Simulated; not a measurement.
Ideal-gas functions of C3H5Br, SMILES `C/C=C/Br` at 298.15 K and 1 bar, from a frequency run at PBE0-D4/def2-TZVP.

Molar mass 120.98 g/mol, point group Cs (symmetry number 1), electronic degeneracy 1, moments of inertia 12.267, 298.311, 307.464 u Å². Harmonic wavenumbers (cm⁻¹, unscaled): 199, 223, 235, 360, 740, 774, 962, 967, 1063, 1114, 1245, 1316, 1403, 1469, 1477, 1711, 3042, 3100, 3133, 3178, 3217.

Use S(trans) = R[1.5 ln M + 2.5 ln T − 1.1517]; rotational temperatures θ = 24.2544 K / I; S(rot) = R[ln(√π/σ · √(T³/θAθBθC)) + 1.5]; for each mode x = 1.438777 ν̃/T, S = R[x/(eˣ − 1) − ln(1 − e⁻ˣ)] and H = RT x/(eˣ − 1); 1 cm⁻¹ = 0.0119627 kJ/mol; R = 8.31446 J/(mol·K).

Q: By hand: the entropy, in J/(mol·K).

A: Translation 168.7. Rotation: θ = 1.9772, 0.0813, 0.0789 K, giving 106.4. Vibration, mode by mode: 8.96, 8.09, 7.70, 4.69, 1.10, 0.96, 0.46, 0.45, 0.30, 0.25, 0.14, 0.11, 0.07, 0.06, 0.05, 0.02, 0.00, 0.00, 0.00, 0.00, 0.00, in all 33.4. Electronic 0.0. Sum 308.5 J/(mol·K).

Q: By hand: H − E and G − E in kJ/mol, counted from the electronic energy.

A: Zero-point energy ½ × 30928 × 0.0119627 = 185.0; thermal vibration 6.1; translation, rotation and pV give 4 RT = 9.9. H − E = 201.0 kJ/mol, and G − E = 201.0 − 298.15 × 308.5/1000 = 109.0 kJ/mol.

Vibration gives 11 % of the entropy.

Wall-clock times of runs on this molecule (9 atoms): PBE0-D4/def2-TZVP relaxation, 17 s; PBE0-D4/def2-TZVP vibrational analysis, 90 s. They ran on 4 threads of Arm Neoverse V1. The hosts were shared, and the program was a development build.
